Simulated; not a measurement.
A set of 12 reactions (ligand exchange), with CCSD(T)/CBS values in kJ/mol:

```
                                                                      reaction      ΔE
                       `OB(O[SiH3])O[SiH3]` + H₂S → `[SiH3]OB(S)O[SiH3]` + H₂O    72.2
                  `C[CH2][InH][O][SiH3]` + HCl → `C[CH2][InH][Cl]` + `O[SiH3]`   -67.9
                                 `BN[SiH](O)F` + `CCN` → `BNCC` + `N[SiH](O)F`   -23.3
                                    `CBB(N)Br` + `C[SeH]` → `CB[Se]C` + `NBBr`  -116.3
                      `O[SiH2][O][SnH3]` + `NBO` → `OBN[SiH2]O` + `[OH][SnH3]`    79.0
                 `O[SiH2]S[SiH](F)F` + `C=C=N` → `C=C=N[SiH](F)F` + `O[SiH2]S`    -9.8
                                      `CSB[SiH2]O` + NH₃ → `NB[SiH2]O` + CH₃SH   -23.6
                                             `CBB(N)Br` + H₂S → `CBS` + `NBBr`  -114.4
                  `C[SiH](Cl)B[SiH3]` + `N=CF` → `F/C=N\B[SiH3]` + `C[SiH2]Cl`  -130.0
                                       `CC(Cl)BCl` + `OCS` → `SCOBCl` + `CCCl`  -142.6
                                   `N[SiH](O)CO` + HBr → `N[SiH](O)Br` + CH₃OH  -121.0
`[OH][AlH][CH2][GaH2]` + `[GeH3][TeH]` → `[GaH2][Te][GeH3]` + `[CH3][AlH][OH]`   -99.8
```

Gas-phase electronic energies from the program, PBE0-D4/def2-TZVP geometries. CCSD(T)/CBS adds triple-zeta CCSD(T) − MP2 to the extrapolated MP2 energy (def2 sets, frozen cores). This one scheme is used for every species. Functionals use def2-TZVPP. B3LYP here is the variant with VWN-RPA as its local correlation; programs differ in this. def2 core potentials past Kr. For Br, Ga, Ge, In, Se, Sn, Te outer-core shells are correlated without core-valence functions, which leaves a few kJ/mol of doubt a bond. Scalar relativity is left out up to krypton. One conformer a species, not always the lowest. Close contacts that the SMILES don't draw, and that count in the energies: B···Cl 2.43 Å in `CC(Cl)BCl`; Ga···O 2.25 Å in `[OH][AlH][CH2][GaH2]`.

(1) Give the mean, mean absolute and largest difference (level minus CCSD(T)/CBS, kJ/mol) for: r2SCAN-D4, PBE0-D4, B3LYP-D4, ωB97M-V, B2PLYP, PBE, r2SCAN, PBE0, B3LYP, SCS-MP2/def2-TZVPP, CCSD/def2-TZVPP, MP2/def2-QZVPP, SCS-MP2/def2-QZVPP, MP2/CBS(def2). (Best estimate.)

The largest T1 diagnostic in the set is 0.015, for `F/C=N\B[SiH3]` (customary mark 0.02).

CCSD(T)/CBS is a level of theory with its own doubt, and the functionals carry their triple-zeta basis error, so these figures describe this set and don't rank the functionals.

Results:

(1) Computed: 
```tsv
level	mean	mean absolute	largest
r2SCAN-D4	-1.1	3.2	-12.6
PBE0-D4	-0.8	3.5	-9.8
B3LYP-D4	-2.0	4.3	-13.5
ωB97M-V	-0.4	3.7	-6.7
B2PLYP	-3.5	5.4	-15.6
PBE	-2.0	5.3	-15.1
r2SCAN	-1.6	3.4	-13.9
PBE0	-2.3	4.0	-14.1
B3LYP	-4.5	7.8	-21.0
SCS-MP2/def2-TZVPP	-1.7	3.6	-7.0
CCSD/def2-TZVPP	0.7	3.8	10.0
MP2/def2-QZVPP	-3.0	3.5	-9.1
SCS-MP2/def2-QZVPP	-2.2	3.3	-6.8
MP2/CBS(def2)	-3.4	4.3	-8.6
```

Wall-clock times of runs on species here (2 to 14 atoms): PBE0-D4/def2-TZVPP single point (45 runs), 0.2 to 5 s each on 2 to 4 threads, plus one NVIDIA H100 GPU for 2 of the runs; B97M-V/def2-TZVPP single point (42 runs), 0.55 to 14 s each on 2 to 4 threads, plus one NVIDIA H100 GPU for one of the runs; MP2/def2-QZVPP single point (33 runs), 4.3 to 37 s each on 2 to 4 threads, plus one NVIDIA H100 GPU for 2 of the runs; PBE0-D4/def2-TZVP vibrational analysis (42 runs), 0.8 s to 4 min each on 2 to 4 threads, plus one NVIDIA H100 GPU for one of the runs. They ran on various AMD EPYC, Arm Neoverse and Intel Xeon processors (where recorded). Some hosts and some GPUs were shared, and the program was a development build.
